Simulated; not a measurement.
Reactions of CH7BOSi (`CB[SiH2]O`).

Gas-phase electronic energies from the program, PBE0-D4/def2-TZVP geometries. CCSD(T)/CBS is the MP2 limit (def2-TZVPP, def2-QZVPP) plus CCSD(T) − MP2 in def2-TZVPP, frozen cores. This one scheme is used for every species. For Ge, Se outer-core shells are correlated without core-valence functions, which leaves a few kJ/mol of doubt a bond. Scalar relativity is left out up to krypton. Each species was taken in one conformer, which may not be the lowest. Close contacts that the SMILES don't draw, and that count in the energies: H···B 1.34 Å in `BB[SiH2]O`.

Task: Order these by ΔE at CCSD(T)/CBS, lowest first. (An estimate is asked.)
A. `CB[SiH2]O` + `O[Si]1(F)CO1` → `CO[Si]1(F)CO1` + `B[SiH2]O`
B. `CB[SiH2]O` + `S[SiH2]Cl` → `O[SiH2]S[SiH2]Cl` + `BC`
C. `CB[SiH2]O` → `CBO` + `[SiH2]`
D. `CB[SiH2]O` + `CCO` → `CBOCC` + `O[SiH3]`
E. `CB[SiH2]O` + `OC=[Se]` → `CBOC=[Se]` + `O[SiH3]`
F. `CB[SiH2]O` + BH₃ → `BB[SiH2]O` + CH₄
G. `CB[SiH2]O` + `O[SiH3]` → `O[SiH2]BO[SiH3]` + CH₄
H. `CB[SiH2]O` + `[F][GeH3]` → `C[BH][GeH2][F]` + `O[SiH3]`

Result: D (-179.7 kJ/mol), E (-153.3 kJ/mol), G (-134.4 kJ/mol), B (-102.9 kJ/mol), F (-38.6 kJ/mol), H (-20.8 kJ/mol), A (+110.1 kJ/mol), C (+148.6 kJ/mol).

Largest T1 diagnostic: 0.017, for `CBOC=[Se]`.

Wall times of runs on species here (3 to 14 atoms): PBE0-D4/def2-TZVPP single point (20 runs), 0.25 to 6.5 s each; PBE0-D4/def2-TZVP vibrational analysis (15 runs), 0.9 s to 5 min each. They ran on 2 to 4 threads of various AMD EPYC, Arm Neoverse and Intel Xeon processors (where recorded). Some hosts were shared with other jobs. The program was a development build.
